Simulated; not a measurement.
`O=C([SiH3])BO` → `O=CBO[SiH3]`  (isomerisation)

Isolated molecules relaxed with PBE0-D4/def2-TZVP; ΔE leaves out vibrations. CBS: MP2 limit from def2 TZ/QZ plus the TZ coupled-cluster correction, frozen cores. Functionals use def2-TZVPP. Each species was taken in one conformer, which may not be the lowest.

(1) Is it downhill or uphill in electronic energy at CCSD(T)/CBS, and by how much? (Best estimate.)

(2) What do these levels give: PBE0-D4, B2PLYP, HF/def2-TZVPP, HF/def2-QZVPP, HF/CBS(def2), MP2/CBS(def2)? (An estimate is asked.)

Largest T1 diagnostic among the species: 0.016.

Answers

(1) The calculation gave: Downhill: ΔE = -99.1 kJ/mol.

(2) The program gave: PBE0-D4 -87.7, B2PLYP -99.8, HF/def2-TZVPP -121.0, HF/def2-QZVPP -122.5, HF/CBS(def2) -122.7, MP2/CBS(def2) -103.9 kJ/mol.

From PBE to PBE0 (25 % exact exchange), in def2-TZVPP and without D4, ΔE moves by −10.1 kJ/mol. In def2-TZVPP, CCSD(T) changes the Hartree–Fock value by +22.1 kJ/mol (the triples alone add +3.9 kJ/mol) and MP2 changes it by +17.3 kJ/mol.

Wall times of runs on species here (10 atoms): PBE0-D4/def2-TZVPP single point (2 runs), 1.9 to 2.2 s each; PBE0-D4/def2-TZVP vibrational analysis, 1.9 min. They ran on 4 threads of Arm Neoverse V2 (where recorded). Some hosts were shared with other jobs. The program was a development build.
